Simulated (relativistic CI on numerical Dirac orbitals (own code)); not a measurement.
Sensitivity of the levels of Pu67+ to α

Computed by Dirac-Coulomb-Breit CI, KLI orbitals optimised for each configuration, derivatives by finite differences, unscaled Slater integrals, QED left out (own radial code, finite nucleus).

Configuration list (outside the closed core [Ne]): 3s²3p⁶3d⁹, 3s²3p⁵3d¹⁰, 3s3p⁶3d¹⁰, 3s²3p⁶3d⁸4s, 3s²3p⁶3d⁸4p, 3s²3p⁴3d¹⁰4s, 3s²3p⁶3d⁸4d, 3s²3p⁵3d⁹4s. Levels of other configurations are missing.

With x = (α/α₀)² − 1 an excitation energy changes as ω = ω₀ + qx; K = 2q/ω₀ is the relative enhancement. Terms are leading LS components, so labels can repeat.

Lowest level 3s²3p⁶3d⁹ ²D5/2.

```
             Level  ω₀ (cm⁻¹)    q (cm⁻¹)
   3s²3p⁶3d⁹ ²D3/2    1689504   1.741e+06
 3s²3p⁵3d¹⁰ ²P°3/2    6009911    2.08e+06
 3s²3p⁵3d¹⁰ ²P°1/2   14416679   1.414e+07
   3s3p⁶3d¹⁰ ²S1/2   17382039   1.504e+07
 3s²3p⁶3d⁸4s ⁴F9/2   23198691  -5.916e+06
 3s²3p⁶3d⁸4s ²F7/2   23234552  -5.905e+06
 3s²3p⁶3d⁸4s ²D5/2   23310347  -5.903e+06
 3s²3p⁶3d⁸4s ²D3/2   23329131  -5.895e+06
 3s²3p⁶3d⁸4s ²S1/2   23549856  -5.872e+06
3s²3p⁶3d⁸4p ⁴D°7/2   24420468  -5.556e+06
3s²3p⁶3d⁸4p ²G°9/2   24437585   -5.56e+06
3s²3p⁶3d⁸4p ²P°3/2   24531819  -5.546e+06
3s²3p⁶3d⁸4p ²F°5/2   24541095  -5.548e+06
3s²3p⁶3d⁸4p ²P°1/2   24779524  -5.521e+06
 3s²3p⁶3d⁸4s ⁴F7/2   24882982  -4.158e+06
 3s²3p⁶3d⁸4s ⁴F5/2   24894013  -4.152e+06
 3s²3p⁶3d⁸4s ⁴P5/2   24992019   -4.15e+06
 3s²3p⁶3d⁸4s ⁴P3/2   25002400  -4.145e+06
 3s²3p⁶3d⁸4s ²G9/2   25038558  -4.173e+06
 3s²3p⁶3d⁸4s ²G7/2   25049109  -4.165e+06
 3s²3p⁶3d⁸4s ⁴P3/2   25054785  -4.133e+06
 3s²3p⁶3d⁸4s ²P1/2   25078199  -4.126e+06
3s²3p⁶3d⁸4p ⁴G°7/2   26105021  -3.806e+06
```

At this charge energies of transitions that change n are usually good to better than 1 %, and those within a shell (Δn = 0) to a few per cent.

Problem. Which transition from the lowest level has the largest |K|?

Solution. 3s²3p⁶3d⁹ ²D3/2 at 1689504 cm⁻¹, K = 2.06.
